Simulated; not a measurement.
`[OH][W]([OH])([OH])([OH])([F])[Cl]` + `[CH3][Ti]([OH])([Cl])[Cl]` → `[OH][W]([OH])([OH])([OH])([OH])[F]` + `[CH3][Ti]([Cl])([Cl])[Cl]`  (redistribution)

Calculated with an electronic-structure code (gas phase, PBE0-D4/def2-TZVP geometries, no zero-point term in ΔE). CCSD(T)/CBS adds triple-zeta CCSD(T) − MP2 to the extrapolated MP2 energy (def2 sets, frozen cores). def2 core potentials past Kr. For Ti, W outer-core shells are correlated without core-valence functions, which leaves a few kJ/mol of doubt a bond. Scalar relativity is left out up to krypton. One conformer a species, not always the lowest.

| species | HF/def2-TZVPP energy (Eh) |
| --- | --- |
| `[OH][W]([OH])([OH])([OH])([F])[Cl]` | -927.50655 |
| `[CH3][Ti]([OH])([Cl])[Cl]` | -1882.72660 |
| `[OH][W]([OH])([OH])([OH])([OH])[F]` | -543.46445 |
| `[CH3][Ti]([Cl])([Cl])[Cl]` | -2266.76893 |

Task: Work out ΔE.

Result: ΔE = (-543.46445) + (-2266.76893) − (-927.50655) − (-1882.72660) = -0.00023 Eh = -0.6 kJ/mol. CCSD(T)/CBS gives -0.7 kJ/mol.

Largest T1 diagnostic among the species: 0.022, so the coupled-cluster value is less sure than usual.

Leaving LDA and LC-ωPBE aside and taking each functional with its dispersion term where it has one, the values, not all of them listed here, spread over 7.5 kJ/mol, from B97M-V to revPBE-D4.

Wall-clock times of runs on species here: PBE0-D4/def2-TZVP vibrational analysis (4 runs), 1.9 to 2.6 min each. They ran on 2 to 4 threads of various AMD EPYC and Intel Xeon processors (where recorded), plus one NVIDIA H100 GPU for 2 of the runs. Some shared hosts and GPUs; development build.
